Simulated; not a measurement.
Computed with CAM-B3LYP-D3(BJ)/def2-SVP // PBE-D3(BJ)/def2-SVP. Gas-phase values, no solvent.

Reference species: Si29H36 nanodot (neutral, multiplicity 1).

- HOMO–LUMO gap: 7.57 eV
- HOMO: -8.24 eV
- LUMO: -0.66 eV

After one change: the HOMO–LUMO gap decreases to 5.70 eV; the HOMO goes up by 1.07 eV; the LUMO decreases by 0.81 eV.

What was changed between the two runs? The new species is one of these.
(A) Si29H35-Cl
(B) Si29H34S (one Si=S double bond)
(C) Si29H35-vinyl
(D) Si29H34O (one Si=O double bond)

B, Si29H34S (one Si=S double bond)
